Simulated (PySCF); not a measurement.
Species: C2H9NSi2.
Z-matrix (Å and degrees, GFN2-xTB geometry), rows numbered from 1:
```
C 
C   1  1.5334
Si  2  1.9007  1  108.98
N   3  1.7332  2   96.38  1   -27.79
Si  4  1.7332  3  118.35  2    10.00
H   1  1.0909  2  110.62  3   159.81
H   1  1.0915  2  108.92  3   -83.71
H   2  1.0914  1  109.03  3  -118.67
H   2  1.0906  1  110.49  3   124.85
H   3  1.4659  2  113.79  1  -143.74
H   3  1.4691  2  113.30  1    88.91
H   4  1.0045  3  120.89  2  -170.90
H   5  1.4670  1  113.48  2  -142.22
H   5  1.4692  1  113.62  2    90.55
```

ESP-fitted charges (e) from the PBE0/pcSseg-1 density (PySCF), one withheld:

| atom | bonded to | charge |
| --- | --- | --- |
| C1 | C2 Si5 H6 H7 | ? |
| C2 | C1 Si3 H8 H9 | -0.2007 |
| Si3 | C2 N4 H10 H11 | +0.5492 |
| N4 | Si3 Si5 H12 | -0.7817 |
| Si5 | N4 C1 H13 H14 | +0.5354 |
| H6 | C1 | +0.0430 |
| H7 | C1 | +0.0665 |
| H8 | C2 | +0.0731 |
| H9 | C2 | +0.0499 |
| H10 | Si3 | -0.1367 |
| H11 | Si3 | -0.1314 |
| H12 | N4 | +0.3646 |
| H13 | Si5 | -0.1357 |
| H14 | Si5 | -0.1281 |

(1) What is the charge on C1?

(2) Add each hydrogen's charge to the atom that carries it.

(3) Across which bond do the charges differ most?

(4) Take the bonds between elements whose Pauling electronegativities differ by more than 0.25. In how many does the more electronegative atom carry the lower charge?

(5) How much positive and how much negative charge does this set hold in all?

## Answers

(1) The charges add up to the total charge, 0. The others sum to +0.1674, which leaves -0.1674 e for C1 (sp3 carbon bound to silicon); the computed value is -0.1675, the difference coming from rounding.

(2) C1 -0.0580, C2 -0.0777, Si3 +0.2811, N4 -0.4171, Si5 +0.2716.

(3) Si3–N4: +0.5492 on Si3 against -0.7817 on N4, a difference of 1.3309 e. The lower charge is on the more electronegative element of the two (Pauling values: N 3.04, Si 1.90).

(4) In 13 of 13.

(5) +1.6817 e on 7 atoms and -1.6818 e on 7.

The ESP scheme fits charges at the nuclei, held to the total charge, to the electrostatic potential on points at 1.4 to 2.0 times the van der Waals radii. Isolated species at its GFN2-xTB geometry (one conformer only).

Time and hardware: the PBE0/pcSseg-1 NMR shielding run behind this (14 atoms in its input) took 16 s of wall time on one thread (processor not recorded).
